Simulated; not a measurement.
Results of the Gaussian-basis code of the program.

A structure relaxed at PBE0-D4/def2-TZVP, charge 0, multiplicity 1:

| atom | x (Å) | y (Å) | z (Å) |
| --- | --- | --- | --- |
| Si1 | -0.8177 | -1.0503 | -1.8635 |
| C2 | -0.3844 | -0.8177 | -0.1091 |
| C3 | -0.6436 | -0.9870 | 1.2121 |
| C4 | 0.5566 | -0.8962 | 1.9209 |
| N5 | 0.7367 | -0.2153 | 0.6214 |
| Si6 | 0.6670 | 1.5816 | 0.6021 |
| H7 | -0.6152 | 0.2113 | -2.6235 |
| H8 | -2.2463 | -1.4464 | -1.8876 |
| H9 | 0.0097 | -2.1072 | -2.5045 |
| H10 | 0.7284 | -0.3356 | 2.8357 |
| H11 | 1.8450 | 2.0646 | 1.3652 |
| H12 | 0.7703 | 2.0140 | -0.8113 |
| H13 | -0.6065 | 1.9840 | 1.2421 |

Give its formula and SMILES.

C3H7NSi2, `[SiH3]C1=C=CN1[SiH3]`.

Point group (tolerance 0.08 Å, 0.16 Å for H)?

C1.

Summarise the bond lengths by kind.

1 × C–Si 1.822 Å; 6 × H–Si 1.481 to 1.487 Å; 2 × C–C 1.357 to 1.397 Å; 2 × C–N 1.467 to 1.478 Å; 1 × C–H 1.087 Å; 1 × N–Si 1.798 Å.

Wall times of runs on this molecule (13 atoms): PBE0-D4/def2-TZVP relaxation, 47 s; PBE0-D4/def2-TZVP vibrational analysis, 2.8 min. They ran on 4 threads of Intel Xeon 6975P-C. The hosts were shared with other jobs. The program was a development build.
